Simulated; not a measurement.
Ideal-gas functions of CH3IOZn, SMILES `O[CH2][Zn][I]` at 800 K and 1 bar, from a frequency run at PBE0-D4/def2-TZVP.

Molar mass 223.33 g/mol, point group C1 (symmetry number 1), electronic degeneracy 1, moments of inertia 23.082, 677.829, 696.469 u Å². Harmonic wavenumbers (cm⁻¹, unscaled): 59, 92, 199, 268, 307, 546, 671, 1047, 1137, 1239, 1379, 1465, 3025, 3103, 3880.

Use S(trans) = R[1.5 ln M + 2.5 ln T − 1.1517]; rotational temperatures θ = 24.2544 K / I; S(rot) = R[ln(√π/σ · √(T³/θAθBθC)) + 1.5]; for each mode x = 1.438777 ν̃/T, S = R[x/(eˣ − 1) − ln(1 − e⁻ˣ)] and H = RT x/(eˣ − 1); 1 cm⁻¹ = 0.0119627 kJ/mol; R = 8.31446 J/(mol·K).

Q: By hand: the entropy, in J/(mol·K).

A: Translation 196.8. Rotation: θ = 1.0508, 0.0358, 0.0348 K, giving 128.2. Vibration, mode by mode: 26.97, 23.28, 16.90, 14.46, 13.36, 8.79, 7.24, 4.18, 3.68, 3.18, 2.61, 2.31, 0.23, 0.21, 0.06, in all 127.5. Electronic 0.0. Sum 452.5 J/(mol·K).

Q: By hand: H − E and G − E in kJ/mol, counted from the electronic energy.

A: Zero-point energy ½ × 18417 × 0.0119627 = 110.2; thermal vibration 44.7; translation, rotation and pV give 4 RT = 26.6. H − E = 181.5 kJ/mol, and G − E = 181.5 − 800 × 452.5/1000 = -180.5 kJ/mol.

Vibration gives 28 % of the entropy, 50.3 J/(mol·K) of it from the modes under 150 cm⁻¹: soft modes count most, and the harmonic formula is weakest for them. The sum counts one conformer and one mirror image; others add a mixing term.

Wall times of runs on this molecule (7 atoms): PBE0-D4/def2-TZVP relaxation, 30 s; PBE0-D4/def2-TZVP vibrational analysis, 79 s. They ran on 4 threads of Intel Xeon at 2.8 GHz. The hosts were shared, and the program was a development build.
